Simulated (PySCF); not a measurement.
A GIAO shielding run with PySCF 2.14 (density fitting, non-relativistic, gas phase) on SMILES N[SiH2][Si@H](CC#N)F, C$_{2}$H$_{7}$FN$_{2}$Si$_{2}$:

```
$ OMP_NUM_THREADS=1 python probes_run.py task.json out

{"job": {"kind": "nmr", "xc": "PBE0", "basis": "pcSseg-1"}, "charge": 0, "multiplicity": 1}
N     -2.804631     1.964281    -0.286631
C     -2.490364     0.965137     0.176059
C     -2.057955    -0.275365     0.727203
Si    -0.364222    -0.813047    -0.010342
F     -0.146805    -2.253103     0.722361
Si     1.332967     0.633713     0.565309
N      2.750565    -0.044305    -0.137383
H     -2.814499    -1.035010     0.522006
H     -1.977148    -0.168538     1.811149
H     -0.610390    -1.240951    -1.386085
H      1.207600     1.954064    -0.050983
H      1.405348     0.837330     2.029798
H      3.601936     0.493312    -0.148083
H      2.966919    -1.017991     0.003507
```

Hardware: 1 thread of an Arm Neoverse N1, shared host. The job also computes population analyses, field gradients.

Q: How large is the calculation?

A: 70 electrons, 168 basis functions and 911 auxiliary functions.

Q: How long does it take, and how much memory does it need?

A: 40 s of wall time, with 14 SCF cycles and 5 response iterations; peak memory 0.75 GiB. Times on a shared host scatter by some tens of per cent.
